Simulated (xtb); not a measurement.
xtb input (GFN2-xTB):

```bash
xtb mol.xyz --gfn 2 --sp --chrg 0 --uhf 0
```
mol.xyz:
```
4

F      0.05224524    -0.11262813    -1.41362780
H     -0.00015039    -0.21968391    -0.48950320
F     -0.05488870     0.03424499     1.29652187
H      0.02394154     0.92513222     1.54345662
```

End of the output:

```
         :::::::::::::::::::::::::::::::::::::::::::::::::::::
         ::                     SUMMARY                     ::
         :::::::::::::::::::::::::::::::::::::::::::::::::::::
         :: total energy             -10.453340081084 Eh    ::
         :: gradient norm              0.012842546949 Eh/a0 ::
         :: HOMO-LUMO gap             15.222858591088 eV    ::
         ::.................................................::
         :: SCC energy               -10.493571553175 Eh    ::
         :: -> isotropic ES            0.037075704315 Eh    ::
         :: -> anisotropic ES          0.003376558402 Eh    ::
         :: -> anisotropic XC         -0.002673780123 Eh    ::
         :: -> dispersion             -0.000326788015 Eh    ::
         :: repulsion energy           0.040231472091 Eh    ::
         :: add. restraining           0.000000000000 Eh    ::
         :: total charge              -0.000000000000 e     ::
         :::::::::::::::::::::::::::::::::::::::::::::::::::::

           -------------------------------------------------
          |                Property Printout                |
           -------------------------------------------------

    * Orbital Energies and Occupations

         #    Occupation            Energy/Eh            Energy/eV
      -------------------------------------------------------------
         1        2.0000           -0.8322237             -22.6460
         2        2.0000           -0.7664670             -20.8566
         3        2.0000           -0.5908259             -16.0772
         4        2.0000           -0.5431294             -14.7793
         5        2.0000           -0.5331723             -14.5084
         6        2.0000           -0.5170713             -14.0702
         7        2.0000           -0.4694301             -12.7738
         8        2.0000           -0.4692057             -12.7677 (HOMO)
         9                          0.0902241               2.4551 (LUMO)
        10                          0.1940058               5.2792
      -------------------------------------------------------------
                  HL-Gap            0.5594298 Eh           15.2229 eV
             Fermi-level           -0.1894908 Eh           -5.1563 eV

     #   Z          covCN         q      C6AA      α(0)
     1   9 F        0.740    -0.427    13.879     4.400
     2   1 H        0.740     0.407     0.484     1.099
     3   9 F        0.740    -0.386    13.347     4.315
     4   1 H        0.740     0.407     0.484     1.099

 Mol. C6AA /au·bohr⁶  :         75.971641
 Mol. C8AA /au·bohr⁸  :       1236.785372
 Mol. α(0) /au        :         10.912602
Note: The following floating-point exceptions are signalling: IEEE_DENORMAL
normal termination of xtb

Wiberg/Mayer (AO) data.
largest (>0.10) Wiberg bond orders for each atom

 ---------------------------------------------------------------------------
     #   Z sym  total        # sym  WBO       # sym  WBO       # sym  WBO
 ---------------------------------------------------------------------------
     1   9 F    0.817 --     2 H    0.805
     2   1 H    0.835 --     1 F    0.805
     3   9 F    0.876 --     4 H    0.835
     4   1 H    0.835 --     3 F    0.835
 ---------------------------------------------------------------------------

Topologies differ in total number of bonds
Writing topology from bond orders to xtbtopo.mol

molecular dipole:
                 x           y           z       tot (Debye)
 q only:        0.016       0.608       1.007
   full:        0.026       0.869       1.370       4.124
molecular quadrupole (traceless):
                xx          xy          yy          xz          yz          zz
 q only:        0.126       0.066       2.075       0.397       2.887      -2.201
  q+dip:        0.211       0.087       2.931       0.569       4.131      -3.141
   full:        0.206       0.087       2.929       0.569       4.135      -3.135

           -------------------------------------------------
          | TOTAL ENERGY              -10.453340081084 Eh   |
          | GRADIENT NORM               0.012842546949 Eh/α |
          | HOMO-LUMO GAP              15.222858591088 eV   |
           -------------------------------------------------

------------------------------------------------------------------------
------------------------------------------------------------------------
 total:
 SCF:
```
